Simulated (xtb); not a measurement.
Someone meant to run GFN2-xTB (xtb) on C4H10Ga, charge +1, singlet, at a GFN2-xTB geometry (such geometries of metal compounds can be far from the true shape), atoms displaced at random by about 0.06 Å a coordinate.

Input for xtb:
```
$ xtb mol.xyz --gfn 2 --chrg 1 --uhf 0 --opt --iterations 3 --json

# file mol.xyz
15

Ga     0.00211630     0.15204087     0.19664138
C      1.70987013    -0.83012591     0.94417768
C      1.86537502    -2.42124253     0.59966908
H      1.52690569    -0.69947485     1.92096808
H      2.48194322    -0.26050589     0.67088580
H      1.86851698    -2.47512589    -0.49364466
H      0.94699769    -2.91444286     0.82136149
H      2.67739701    -2.77825486     1.05024969
C     -1.82371511     0.95548669    -0.70028994
C     -1.49004161     2.26542585    -1.26113053
H     -2.46231512     1.03310442     0.10361821
H     -2.25380406     0.20111601    -1.43658618
H     -0.83874277     2.16247843    -2.23810153
H     -1.05981979     2.99757890    -0.51141447
H     -2.30968751     2.63765816    -1.78003402
```

It wrote (shortened):

```
          :  Broyden damping             0.4000000          :
          :  net charge                          1          :
          :  unpaired electrons                  0          :
          ...................................................

 iter      E             dE          RMSdq      gap      omega  full diag
   1    -14.5877430 -0.145877E+02  0.121E+01    2.20       0.0  T
   2    -14.5916951 -0.395210E-02  0.736E+00    2.17       1.0  T
   3    -14.2749997  0.316695E+00  0.463E+00    3.03       1.0  T

   *** convergence criteria cannot be satisfied within 3 iterations ***

         #    Occupation            Energy/Eh            Energy/eV
      -------------------------------------------------------------
         1        2.0000           -0.8178589             -22.2551
       ...           ...                  ...                  ...
         8        2.0000           -0.6534433             -17.7811
         9        2.0000           -0.6329891             -17.2245
        10        2.0000           -0.6232435             -16.9593
        11        2.0000           -0.6105943             -16.6151
        12        2.0000           -0.5930003             -16.1364
ERROR STOP

Error termination. Backtrace:
        13        2.0000           -0.5694163             -15.4946
        14        2.0000           -0.5586156             -15.2007 (HOMO)
        15                         -0.4474375             -12.1754 (LUMO)
        16                         -0.3589555              -9.7677
        17                         -0.3550391              -9.6611
        18                         -0.2261069              -6.1527
        19                         -0.2163519              -5.8872
       ...                                ...                  ...
        35                          0.7739163              21.0593
      -------------------------------------------------------------
                  HL-Gap            0.1111781 Eh            3.0253 eV
             Fermi-level           -0.5030266 Eh          -13.6880 eV

########################################################################
[ERROR] Program stopped due to fatal error
-3- Single point calculation terminated
-2- xtb_calculator_singlepoint: Electronic structure method terminated
-1- scf: Self consistent charge iterator did not converge
########################################################################

abnormal termination of xtb
```

Task: Why isn't this the intended calculation, and what should change?

Result: --iterations 3 is too few SCF cycles. The run doesn't converge: `-1- scf: Self consistent charge iterator did not converge`. Mend: leave the default.
```diff
-$ xtb mol.xyz --gfn 2 --chrg 1 --uhf 0 --opt --iterations 3 --json
+$ xtb mol.xyz --gfn 2 --chrg 1 --uhf 0 --opt --json
```
The mended run converges to -14.40259 Eh.
